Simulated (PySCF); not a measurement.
The PySCF input:
```python
from pyscf import gto, scf

mol = gto.M(
    atom='''
Si    1.02285006   -0.59715591    0.02160438
Si   -0.90257877    0.47114667   -0.01698289
H     2.02777054    0.52857146   -0.02104512
H    -1.68847796    1.72855621   -0.06337080
H    -2.02309056   -0.49299837    0.01971513
''',
    basis='def2-svp',
    spin=1,
    verbose=5,
)

mf = scf.UHF(mol)
mf.kernel()
```

What does this run give for the number of basis functions, Mulliken (on the basis functions themselves) charges in atom order, HOMO energy, dipole moment?


* **number of basis functions**: 51
* **Mulliken (on the basis functions themselves) charges in atom order**: Si1 0.14, Si2 0.20, H3 -0.14, H4 -0.09, H5 -0.11
* **HOMO energy**: -8.71 eV
* **dipole moment**: 1.35 D

These values belong to the state on which the SCF converged, which isn't shown to be the lowest.
